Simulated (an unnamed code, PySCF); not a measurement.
C3H7BO2, SMILES C1[C@H](B(O1)C)O. Atoms are numbered in the order given.

```xyz
13

C      2.1874    -0.3882     0.2329
B      0.7460     0.1600     0.0273
O      0.3454     1.1636    -0.8167
C     -1.0606     0.9377    -0.5046
C     -0.7361    -0.1396     0.5673
O     -1.2219    -1.4457     0.3658
H      2.9362     0.1289    -0.3865
H      2.2086    -1.4657    -0.0090
H      2.4859    -0.3100     1.2930
H     -1.5940     0.5325    -1.3792
H     -1.5390     1.8720    -0.1656
H     -0.9325     0.2343     1.5918
H     -2.1486    -1.4801     0.6370
```

Geometry optimised at B3LYP-D3(BJ)/def2-SVP. The structure was generated by enumeration; whether it is a known compound was not checked. One conformer was computed; it need not be the lowest.

Two levels are set side by side: PBE-D3(BJ)/def2-SVP (unnamed code) and B3LYP-D3(BJ)/def2-SVP (unnamed code). Each level has its own optimised geometry; the coordinates shown are those of the second. Frequencies come from the Hessian of PySCF at each geometry. Differences are taken from unrounded values.

```json
[
 {"quantity": "mean bond length (Å)", "B3LYP-D3(BJ)": "1.272"},
 {"quantity": "bond C1–B2 (Å)", "B3LYP-D3(BJ)": "1.556"},
 {"quantity": "bond B2–O3 (Å)", "B3LYP-D3(BJ)": "1.371"},
 {"quantity": "bond B2–C5 (Å)", "B3LYP-D3(BJ)": "1.606"},
 {"quantity": "bond O3–C4 (Å)", "B3LYP-D3(BJ)": "1.458"},
 {"quantity": "bond C4–C5 (Å)", "B3LYP-D3(BJ)": "1.554"},
 {"quantity": "bond C5–O6 (Å)", "B3LYP-D3(BJ)": "1.408"},
 {"quantity": "bond C1–H7 (Å)", "B3LYP-D3(BJ)": "1.101"},
 {"quantity": "bond C1–H8 (Å)", "B3LYP-D3(BJ)": "1.105"},
 {"quantity": "bond C1–H9 (Å)", "B3LYP-D3(BJ)": "1.104"},
 {"quantity": "bond C4–H10 (Å)", "B3LYP-D3(BJ)": "1.102"},
 {"quantity": "bond C4–H11 (Å)", "B3LYP-D3(BJ)": "1.103"},
 {"quantity": "bond C5–H12 (Å)", "B3LYP-D3(BJ)": "1.108"},
 {"quantity": "bond O6–H13 (Å)", "B3LYP-D3(BJ)": "0.966"},
 {"quantity": "highest harmonic wavenumber (cm⁻¹)", "B3LYP-D3(BJ)": "3796"},
 {"quantity": "mean harmonic wavenumber (cm⁻¹)", "B3LYP-D3(BJ)": "1384"},
 {"quantity": "zero-point energy (kcal/mol)", "B3LYP-D3(BJ)": "65.31"}
]
```

Question: What does PBE-D3(BJ) give, and how far is it from B3LYP-D3(BJ)? (The exact figures need the calculation; the answer reports its results.)

Answer: 
```tsv
quantity	PBE-D3(BJ)	PBE-D3(BJ) minus B3LYP-D3(BJ)
mean bond length (Å)	1.279	0.007
bond C1–B2 (Å)	1.559	0.003
bond B2–O3 (Å)	1.383	0.012
bond B2–C5 (Å)	1.609	0.003
bond O3–C4 (Å)	1.465	0.007
bond C4–C5 (Å)	1.557	0.003
bond C5–O6 (Å)	1.411	0.003
bond C1–H7 (Å)	1.108	0.007
bond C1–H8 (Å)	1.112	0.007
bond C1–H9 (Å)	1.111	0.007
bond C4–H10 (Å)	1.110	0.009
bond C4–H11 (Å)	1.112	0.009
bond C5–H12 (Å)	1.118	0.010
bond O6–H13 (Å)	0.975	0.009
highest harmonic wavenumber (cm⁻¹)	3682	-114
mean harmonic wavenumber (cm⁻¹)	1347	-38
zero-point energy (kcal/mol)	63.53	-1.79
```

GGA bonds tend to be longer and softer than those of functionals with exact exchange. Differences between two approximate levels are no errors against the true value.
